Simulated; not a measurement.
Cost and result up the ladder for FeCpCl(CO)(PF3) (C6H5ClF3FeOP) (18 atoms). Charge 0, multiplicity 1. Geometry: r2SCAN-D4/def2-SVP.

```xyz
18

Fe    0.0816   -0.1999   -0.4451
C    -0.3503    0.2885    1.5477
C     0.9287    0.8112    1.1666
C     1.7475   -0.3057    0.7978
C     0.9765   -1.4959    0.9214
C    -0.3261   -1.1246    1.3886
H    -1.2029    0.8781    1.8892
H     1.2274    1.8590    1.1776
H     2.7786   -0.2483    0.4471
H     1.2948   -2.5024    0.6531
H    -1.1709   -1.7994    1.5205
Cl   -0.9825   -1.8591   -1.6071
C     1.0892    0.1641   -1.8282
O     1.7867    0.4023   -2.7130
P    -1.5147    0.9441   -1.0764
F    -2.9821    0.5337   -0.6317
F    -1.7874    1.1895   -2.6152
F    -1.5940    2.4649   -0.5930
```

The program on 6 threads of AMD EPYC on a shared host. Times are rough, and most runs start from the orbitals of an earlier one. No level here is sound enough to serve as a yardstick. Binding counts from free atoms at the same level (Fe quintet, C triplet, H doublet, Cl doublet, O triplet, P quartet, F doublet; other spins of the atoms weren't run), without zero-point energy or a counterpoise term.

The 6-31G sets use Cartesian d functions. B3LYP takes the VWN-RPA correlation. Correlated methods freeze 25 core orbitals; core or outer-core shells of Fe are correlated, in sets that lack core-valence functions. The rows differ in basis, and correlated rows in double-zeta sets carry the largest basis error.

Correlated methods converge slowly with the basis, most of all in double-zeta sets.

```
                         level  functions  binding energy per atom (eV)                       remarks
              PBE0-D4/def2-SVP        232                          4.67  restricted singlet, untested
               PBE-D4/def2-SVP        232                          4.95  restricted singlet, untested
                B3LYP-D4/6-31G        155                          4.20  restricted singlet, untested
            BHLYP-D4/def2-TZVP        459                          4.26  restricted singlet, untested
                  MP2/def2-SVP        232                          4.49  restricted singlet, untested
PBE-D4/def2-TZVP (with forces)        459                          4.90  restricted singlet, untested
           r2SCAN-D4/def2-TZVP        459                          4.71  restricted singlet, untested
                  HF/def2-TZVP        459                          2.89  restricted singlet, untested
             PBE0-D4/def2-TZVP        459                          4.65  restricted singlet, untested
```

**Question.** Estimate how long each takes.

**Answer.** PBE-D4/def2-SVP 13 s; B3LYP-D4/6-31G 16 s; PBE0-D4/def2-SVP 23 s; MP2/def2-SVP 29 s; PBE-D4/def2-TZVP (with forces) 30 s; r2SCAN-D4/def2-TZVP 45 s; PBE0-D4/def2-TZVP 64 s; BHLYP-D4/def2-TZVP 95 s; HF/def2-TZVP 6.6 min. On shared hardware such times vary by a factor of up to 3.
